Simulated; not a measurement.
Neutral gadolinium, 64 electrons, occupied as [Xe] 4f7 5d1 6s2. All-electron calculation, scalar-relativistic Kohn-Sham, PBE, spin-polarised, spherical densities, finite nucleus; open shells are filled with parallel spins first (spin-orbit coupling, left out, can overturn this in heavy ions); Fermi nuclear charge, rms radius 5.1569 fm. Program: a radial shooting solver on a logarithmic mesh with Libxc functionals.

X-ray form factor f0, the Fourier transform of the density (f0(0) = 64):

| sin(theta)/lambda (1/angstrom) | f0 (electrons) |
|---|---|
| 0.05 | 62.607 |
| 0.1 | 59.481 |
| 0.15 | 55.992 |
| 0.2 | 52.540 |
| 0.25 | 49.162 |
| 0.3 | 45.926 |
| 0.4 | 40.170 |
| 0.5 | 35.444 |
| 0.6 | 31.520 |
| 0.8 | 25.339 |
| 1 | 20.972 |
| 1.25 | 17.488 |
| 1.5 | 15.206 |
| 2 | 11.586 |

Time and hardware: the run behind this took 0.21 s on one thread (processor not recorded).
